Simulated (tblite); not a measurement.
Parent: `[CH3:1]/[CH:2]=[C:3](/[CH3:4])[C:5](=[O:6])[F:7]` with C2–C3–C5–O6 -2°, C5H7FO.

Computed geometry: GFN2-xTB, gas phase. One conformer each, not checked by frequencies here.

```
coordinate of the parent    value
                   C1–C2  1.484 Å
                   C2=C3  1.343 Å
                   C3–C4  1.499 Å
                   C3–C5  1.458 Å
                   C5=O6  1.188 Å
                   C5–F7  1.373 Å
                C1–C2–C3   126.1°
                C2–C3–C4   122.8°
                C2–C3–C5   120.0°
                C4–C3–C5   117.2°
                C3–C5–O6   130.4°
                C3–C5–F7   111.7°
                O6–C5–F7   117.9°
```

Task: How does the shared frame change in `[CH3:1]/[CH:2]=[C:3](\[CH2:4][CH3:5])[C:6](=[O:7])[F:8]` with C2–C3–C4–C5 86°, C2–C3–C6–O7 179°, C6H9FO? Atoms pair as C1 = C1, C2 = C2, C3 = C3, C4 = C4, C5 = C6, O6 = O7, F7 = F8 (parent first).

Result: 
```json
{"parent": "C1–C2", "relative": "C1–C2", "value in the relative": "1.483 Å", "change": "-0.001"}
{"parent": "C2=C3", "relative": "C2=C3", "value in the relative": "1.341 Å", "change": "-0.002"}
{"parent": "C3–C4", "relative": "C3–C4", "value in the relative": "1.505 Å", "change": "+0.006"}
{"parent": "C3–C5", "relative": "C3–C6", "value in the relative": "1.461 Å", "change": "+0.003"}
{"parent": "C5=O6", "relative": "C6=O7", "value in the relative": "1.186 Å", "change": "-0.002"}
{"parent": "C5–F7", "relative": "C6–F8", "value in the relative": "1.375 Å", "change": "+0.002"}
{"parent": "C1–C2–C3", "relative": "C1–C2–C3", "value in the relative": "126.7°", "change": "+0.6"}
{"parent": "C2–C3–C4", "relative": "C2–C3–C4", "value in the relative": "125.5°", "change": "+2.7"}
{"parent": "C2–C3–C5", "relative": "C2–C3–C6", "value in the relative": "120.4°", "change": "+0.4"}
{"parent": "C4–C3–C5", "relative": "C4–C3–C6", "value in the relative": "114.1°", "change": "-3.1"}
{"parent": "C3–C5–O6", "relative": "C3–C6–O7", "value in the relative": "129.1°", "change": "-1.3"}
{"parent": "C3–C5–F7", "relative": "C3–C6–F8", "value in the relative": "112.8°", "change": "+1.1"}
{"parent": "O6–C5–F7", "relative": "O7–C6–F8", "value in the relative": "118.0°", "change": "+0.1"}
```

Of the parent's bonds, C3–C4 changes most (+0.006 Å). Bonds of the relative outside the shared frame: C4–C5 1.530 Å.

Task: How does the shared frame change in `[CH3:1]/[CH:2]=[C:3](\[Cl:4])[C:5](=[O:6])[F:7]` with C2–C3–C5–O6 -177°, C4H4ClFO? Atoms pair as C1 = C1, C2 = C2, C3 = C3, C5 = C5, O6 = O6, F7 = F7 (parent first).

Result: 
| parent | relative | value in the relative | change |
| --- | --- | --- | --- |
| C1–C2 | C1–C2 | 1.478 Å | -0.006 |
| C2=C3 | C2=C3 | 1.339 Å | -0.004 |
| C3–C5 | C3–C5 | 1.464 Å | +0.006 |
| C5=O6 | C5=O6 | 1.180 Å | -0.008 |
| C5–F7 | C5–F7 | 1.372 Å | -0.001 |
| C1–C2–C3 | C1–C2–C3 | 125.7° | -0.4 |
| C2–C3–C5 | C2–C3–C5 | 124.2° | +4.2 |
| C3–C5–O6 | C3–C5–O6 | 129.8° | -0.6 |
| C3–C5–F7 | C3–C5–F7 | 111.0° | -0.7 |
| O6–C5–F7 | O6–C5–F7 | 119.2° | +1.3 |

Of the parent's bonds, C5–O6 changes most (-0.008 Å). Bonds of the relative outside the shared frame: C3–Cl4 1.729 Å.

Task: How does the shared frame change in `[CH3:1]/[CH:2]=[C:3](/[C:4](=[O:5])[F:6])[C:7]([CH3:8])([CH3:9])[CH3:10]` with C2–C3–C4–O5 156°, C8H13FO? Atoms pair as C1 = C1, C2 = C2, C3 = C3, C4 = C7, C5 = C4, O6 = O5, F7 = F6 (parent first).

Result: 
| parent | relative | value in the relative | change |
| --- | --- | --- | --- |
| C1–C2 | C1–C2 | 1.490 Å | +0.006 |
| C2=C3 | C2=C3 | 1.344 Å | +0.001 |
| C3–C4 | C3–C7 | 1.527 Å | +0.028 |
| C3–C5 | C3–C4 | 1.470 Å | +0.012 |
| C5=O6 | C4=O5 | 1.186 Å | -0.002 |
| C5–F7 | C4–F6 | 1.378 Å | +0.005 |
| C1–C2–C3 | C1–C2–C3 | 131.1° | +5.0 |
| C2–C3–C4 | C2–C3–C7 | 130.0° | +7.2 |
| C2–C3–C5 | C2–C3–C4 | 115.6° | -4.4 |
| C4–C3–C5 | C7–C3–C4 | 114.2° | -3.0 |
| C3–C5–O6 | C3–C4–O5 | 130.7° | +0.3 |
| C3–C5–F7 | C3–C4–F6 | 112.5° | +0.8 |
| O6–C5–F7 | O5–C4–F6 | 116.8° | -1.1 |

Of the parent's bonds, C3–C4 changes most (+0.028 Å). Bonds of the relative outside the shared frame: C7–C8 1.535, C7–C9 1.537, C7–C10 1.531 Å.

Of two of the runs behind this (GFN2-xTB geometry optimisation; inputs of 11 to 17 atoms), the shorter needed 0.18 s of wall time and the longer 0.98 s, on one thread of Arm Neoverse V1 or Intel Xeon 6975P-C. The hosts were shared, so the times are rough.
